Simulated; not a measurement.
Polarisabilities and homonuclear dispersion coefficients (atomic units). Calculated with a radial shooting solver on a logarithmic mesh with Libxc functionals: non-relativistic Kohn-Sham, LDA (Slater exchange, Perdew-Wang correlation), spin-polarised, spherical densities, point nucleus; open shells are filled with parallel spins first (spin-orbit coupling, left out, can overturn this in heavy ions). Response by self-consistent Sternheimer equations with the Hartree and adiabatic LDA kernel. For heavy and open-shell atoms this level of theory can miss by tens of per cent. "Uncoupled" leaves out the induced potential. Quadrupole and octupole values are given only where no p, d or f shell is open. The Sternheimer factor gamma scales a distant field gradient at the nucleus by 1 - gamma.

| species | configuration | alpha1 (bohr^3) | alpha1, uncoupled | alpha2 (bohr^5) | alpha3 (bohr^7) | C6 | C8 | Sternheimer gamma | recommended alpha1 |
|---|---|---|---|---|---|---|---|---|---|
| Mo | [Kr] 4d5 5s1 | 77.23 | 130.7 | - | - | 801.3 | - | - | 87 +/- 6 |
| Te+ | [Kr] 4d10 5s2 5p3 | 23.03 | 38.67 | - | - | 196.6 | - | - | - |
| Cl | [Ne] 3s2 3p5 | 15.81 | 23.73 | - | - | 100.5 | - | - | 14.6 +/- 0.1 |
| Al | [Ne] 3s2 3p1 | 65.71 | 96.04 | - | - | 578.5 | - | - | 57.8 +/- 1 |
| Ge3+ | [Ar] 3d10 4s1 | 6.016 | 8.038 | 11.68 | 50.49 | 14.49 | 182.6 | -6.92 | - |
| Ga | [Ar] 3d10 4s2 4p1 | 59.33 | 81.00 | - | - | 491.9 | - | - | 50 +/- 3 |

Recommended values: Schwerdtfeger and Nagle, table of static dipole polarisabilities (2023 update), measured or computed.

Beside tabulated values, note that relativity, absent from the non-relativistic runs, is large for the heavy elements.

Run times: 6 timed runs behind this needed 0.47 to 4.5 s of wall time each (median 0.83 s), on one thread (processor not recorded).
